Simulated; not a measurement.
A set of 12 reactions (redistribution), with CCSD(T)/CBS values in kJ/mol:

```
                                                                                            reaction     ΔE
                                           `BB(O)S` + `C[O][GaH][OH]` → `COB(O)S` + `[BH2][GaH][OH]`  -72.9
                        `[OH][AlH][NH][SiH3]` + `N[SiH2][SeH]` → `[OH][AlH][SiH2][SeH]` + `NN[SiH3]`  336.6
                           `[F][In]([SH])[Br]` + `CC[SiH2]Br` → `C[CH2][In]([F])[SH]` + `Br[SiH2]Br`   48.2
                       `N[SiH2]SS` + `O[SiH](F)[SiH2][SiH3]` → `F[SiH2]SS` + `N[SiH](O)[SiH2][SiH3]`    8.6
                           `CO[SiH](C#N)OC` + `[BH2][GeH2][F]` → `CO[SiH](F)C#N` + `[BH2][GeH2][O]C`  -13.9
                                                     `OCBBr` + `B[SiH]1BO1` → `BBBr` + `OC[SiH]1BO1`   26.7
`C=C[SiH2]N[SiH2]O` + `[CH3][Al]([AlH2])[SiH3]` → `O[SiH2]N[SiH2][AlH2]` + `C=[CH][Al]([CH3])[SiH3]`    5.1
                  `[OH][AlH][SiH3]` + `CN[SiH](N)[SiH3]` → `C[NH][AlH][OH]` + `N[SiH]([SiH3])[SiH3]`  -28.4
                       `[F][GeH2][AlH2]` + `[AlH2][O][GaH2]` → `[F][GeH2][GaH2]` + `[AlH2][O][AlH2]`  -91.6
                                       `N=CB[SiH3]` + `B[Si](C)(N)O` → `C[Si](N)(O)[SiH3]` + `BBC=N`  -36.2
                                   `[OH][AlH][NH][SiH3]` + `N=CBO` → `N=[CH][AlH][OH]` + `OBN[SiH3]`   13.8
                               `[GaH2][CH2][GeH3]` + `SC[TeH]` → `[GeH3][CH2][TeH]` + `S[CH2][GaH2]`   -4.8
```

Computed with an electronic-structure code on PBE0-D4/def2-TZVP structures; ΔE is electronic, products minus reactants. CCSD(T)/CBS is the MP2 limit (def2-TZVPP, def2-QZVPP) plus CCSD(T) − MP2 in def2-TZVPP, frozen cores. This one scheme is used for every species. Functionals use def2-TZVPP. B3LYP here is the variant with VWN-RPA as its local correlation; programs differ in this. def2 core potentials past Kr. For Br, Ga, Ge, In, Se, Te outer-core shells are correlated without core-valence functions, which leaves a few kJ/mol of doubt a bond. Scalar relativity is left out up to krypton. One conformer a species, not always the lowest. Close contacts that the SMILES don't draw, and that count in the energies: Ga···S 2.62 Å in `S[CH2][GaH2]`.

(1) Give the mean, mean absolute and largest difference (level minus CCSD(T)/CBS, kJ/mol) for: PBE-D4, r2SCAN-D4, PBE0-D4, ωB97X-V, B2PLYP, r2SCAN, PBE0, B3LYP, HF/def2-TZVPP, MP2/def2-TZVPP, CCSD/def2-TZVPP, CCSD(T)/def2-TZVPP, MP2/def2-QZVPP, CCSD/CBS(def2). (Best estimate.)

The largest T1 diagnostic in the set is 0.021, for `B[SiH]1BO1` (customary mark 0.02).

CCSD(T)/CBS is a level of theory with its own doubt, and the functionals carry their triple-zeta basis error, so these figures describe this set and don't rank the functionals.

Answers

(1) The program gave:
```json
{"level": "PBE-D4", "mean": "-3.3", "mean absolute": "7.6", "largest": "-39.9"}
{"level": "r2SCAN-D4", "mean": "-0.9", "mean absolute": "4.1", "largest": "-14.9"}
{"level": "PBE0-D4", "mean": "-1.9", "mean absolute": "5.5", "largest": "-28.6"}
{"level": "ωB97X-V", "mean": "-0.6", "mean absolute": "4.2", "largest": "-17.3"}
{"level": "B2PLYP", "mean": "0.4", "mean absolute": "2.2", "largest": "4.2"}
{"level": "r2SCAN", "mean": "-0.9", "mean absolute": "4.1", "largest": "-14.4"}
{"level": "PBE0", "mean": "-1.8", "mean absolute": "5.3", "largest": "-28.6"}
{"level": "B3LYP", "mean": "-0.8", "mean absolute": "4.3", "largest": "-12.4"}
{"level": "HF/def2-TZVPP", "mean": "4.9", "mean absolute": "8.4", "largest": "26.5"}
{"level": "MP2/def2-TZVPP", "mean": "1.0", "mean absolute": "3.1", "largest": "16.2"}
{"level": "CCSD/def2-TZVPP", "mean": "1.0", "mean absolute": "1.5", "largest": "4.4"}
{"level": "CCSD(T)/def2-TZVPP", "mean": "0.6", "mean absolute": "1.1", "largest": "-2.7"}
{"level": "MP2/def2-QZVPP", "mean": "0.8", "mean absolute": "3.3", "largest": "18.8"}
{"level": "CCSD/CBS(def2)", "mean": "0.4", "mean absolute": "1.5", "largest": "-3.1"}
```

Wall-clock times of runs on species here (5 to 15 atoms): PBE-D4/def2-TZVPP single point (47 runs), 0.9 to 8 s each on 2 to 4 threads, plus one NVIDIA H100 GPU for 5 of the runs; r2SCAN-D4/def2-TZVPP single point (47 runs), 1.6 to 10 s each on 2 to 4 threads, plus one NVIDIA H100 GPU for 5 of the runs; wB97X-V/def2-TZVPP single point (47 runs), 2.5 to 17 s each on 2 to 4 threads, plus one NVIDIA H100 GPU for 5 of the runs; CCSD(T)/def2-QZVPP single point (3 runs), 14 to 30 s each on one NVIDIA H100 GPU, with 2 threads; PBE0-D4/def2-TZVP relaxation (47 runs), 10 s to 4.1 min each on 2 to 4 threads, plus one NVIDIA H100 GPU for 7 of the runs; PBE0-D4/def2-TZVP vibrational analysis (35 runs), 32 s to 6.2 min each on 2 to 4 threads, plus one NVIDIA H100 GPU for one of the runs. They ran on various AMD EPYC, Arm Neoverse and Intel Xeon processors (where recorded). Some hosts and some GPUs were shared, so the times are rough. The program was a development build.
